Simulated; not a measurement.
Q: Og, configuration [Rn] 5f14 6d10 7s1 7p6 6f1 (a chosen configuration; the ground configuration is not known). Method: Dirac Kohn-Sham, LDA (Slater exchange, Perdew-Wang correlation), spin-unpolarised, spherical densities, point nucleus; open shells fill j = l - 1/2 first; computed with a radial shooting solver on a logarithmic mesh with Libxc functionals. Some entries of the table are withheld. Estimate them.

orbital  occ.  eigenvalue (eV)  <1/r> (bohr^-1)
1s1/2       2              (1)            229.4
2s1/2       2        -47019.61            62.75
2p1/2       2        -45541.99            62.03
2p3/2       4        -30599.44            30.62
3s1/2       2        -12756.30            21.21
3p1/2       2        -12122.30            20.92
3p3/2       4        -8467.926            12.57
3d3/2       4        -7636.469            12.47
3d5/2       6        -7067.691            11.43
4s1/2       2        -3760.175            8.817
4p1/2       2        -3463.308            8.632
4p3/2       4        -2402.694            5.814
4d3/2       4        -1993.297            5.649
4d5/2       6        -1835.811            5.277
4f5/2       6        -1300.650            5.073
4f7/2       8        -1253.505            4.935
5s1/2       2              (2)            4.046
5p1/2       2        -915.1755            3.903
5p3/2       4        -598.0739            2.818
5d3/2       4        -420.8478            2.623
5d5/2       6        -378.6879            2.468
6s1/2       2        -232.2699            1.839
6p1/2       2        -181.5192            1.716
5f5/2       6        -165.8651            2.138
5f7/2       8        -156.0724            2.082
6p3/2       4        -105.5392            1.264
6d3/2       4         -48.0040            1.044
6d5/2       6         -40.9222           0.9744
7s1/2       1         -36.0143           0.7575
7p1/2       2         -22.4982           0.6519
7p3/2       4         -11.8469           0.4643
6f5/2       1          -0.4284          0.06857
6f7/2       0          -0.4275          0.06801

A: 
(1) 1s1/2 eigenvalue (eV): -224697.5
(2) 5s1/2 eigenvalue (eV): -1047.900

Time and hardware: the run behind this took 0.36 s of wall time on one thread (processor not recorded).
